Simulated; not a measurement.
Species: Og I. Configuration: [Rn] 5f14 6d10 7s2 7p6 (a chosen configuration; the ground configuration is not known). All-electron calculation, scalar-relativistic Kohn-Sham, XLYP, spin-unpolarised, spherical densities, finite nucleus; Fermi nuclear charge, rms radius 6.14 fm (estimated from 0.836 A^(1/3) + 0.57 fm). Program: a radial shooting solver on a logarithmic mesh with Libxc functionals.

Unscreened Slater integrals over Kohn-Sham orbitals (eV).

integral,value
"F0(7p,7p)",9.0745
"F2(7p,7p)",4.8948
"F0(7p,7s)",10.569
"G1(7p,7s)",4.9123
"F0(7p,6d)",11.166
"F2(7p,6d)",3.7868
"G1(7p,6d)",1.4371
"G3(7p,6d)",1.2132
"F0(7p,6p)",11.486
"F2(7p,6p)",2.8657
"G0(7p,6p)",0.41957
"G2(7p,6p)",0.59294
"F0(7s,7s)",13.676
"F0(7s,6d)",15.413
"G2(7s,6d)",5.0450
"F0(7s,6p)",16.319
"G1(7s,6p)",2.1791
"F0(6d,6d)",18.854
"F2(6d,6d)",10.189
"F4(6d,6d)",6.9440
"F0(6d,6p)",20.996
"F2(6d,6p)",10.738
"G1(6d,6p)",12.347
"G3(6d,6p)",7.8659
"F0(6p,6p)",24.433
"F2(6p,6p)",13.421

The calculation behind this needed 0.27 s (wall time) on one thread (processor not recorded).
